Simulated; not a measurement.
Species: Re2+. Configuration: [Xe] 4f14 5d5.

Calculated with a radial shooting solver on a logarithmic mesh with Libxc functionals: Dirac Kohn-Sham, HCTH/407, spin-unpolarised, spherical densities, point nucleus; open shells fill j = l - 1/2 first.

Energy parts (Ry):
total: -33453.3069
kinetic: 37834.5455
electron-nucleus: -83607.6185
Hartree: 13005.0827
exchange-correlation: -685.3165

Orbitals (lengths in bohr, moments of r in powers of bohr):
orbital	occ.	eigenvalue (Ry)	<1/r>	<r^4>	small-component weight
1s1/2	2	-5259.730	88.77	5.462e-07	8.02e-02
2s1/2	2	-913.0544	21.64	0.00008121	1.82e-02
2p1/2	2	-873.9101	21.60	0.00004877	1.83e-02
2p3/2	4	-768.0945	18.04	0.00007188	1.65e-02
3s1/2	2	-212.4351	7.947	0.002989	6.02e-03
3p1/2	2	-194.9462	7.862	0.002630	5.96e-03
3p3/2	4	-171.9462	6.939	0.003504	5.44e-03
3d3/2	4	-142.5732	6.836	0.002363	5.33e-03
3d5/2	6	-137.5711	6.620	0.002579	5.18e-03
4s1/2	2	-45.33324	3.346	0.06960	2.00e-03
4p1/2	2	-38.02842	3.236	0.07563	1.91e-03
4p3/2	4	-32.65148	2.914	0.1007	1.70e-03
4d3/2	4	-20.65086	2.704	0.1273	1.51e-03
4d5/2	6	-19.65495	2.627	0.1392	1.45e-03
4f5/2	6	-4.50910	2.189	0.3779	1.06e-03
4f7/2	8	-4.32234	2.157	0.4047	1.04e-03
5s1/2	2	-7.49204	1.308	2.130	4.58e-04
5p1/2	2	-5.27947	1.179	3.231	3.80e-04
5p3/2	4	-4.46688	1.065	4.565	3.24e-04
5d3/2	4	-1.61770	0.7478	22.95	1.64e-04
5d5/2	1	-1.54414	0.7220	26.25	1.53e-04
6s1/2	0	-1.46635	0.4646	104.2	6.97e-05
6p1/2	0	-1.04950	0.3831	209.5	4.75e-05
6p3/2	0	-0.96720	0.3557	268.6	4.20e-05

The highest occupied level is 5d5/2 at -21.009 eV. Summed over all electrons, <r^2> = 41.73 bohr^2, which gives a Langevin (diamagnetic) susceptibility term of -33.1 x 10^-6 cm^3/mol. For comparison, the ionisation energy in NIST's Atomic Spectra Database is 27 eV (theoretical). In exact Kohn-Sham theory the highest level is minus the ionisation energy, but local and semilocal functionals leave it too shallow, through self-interaction and a potential that decays too fast; potentials with the right tail come closer. The density falls to 0.001 e/bohr^3 at r = 3.69 bohr.

Beside tabulated values, note that spin-unpolarised runs miss the spin-polarisation part of the exchange energy of open shells.

Run time: the calculation behind this took 0.26 s of wall time on one thread (processor not recorded).
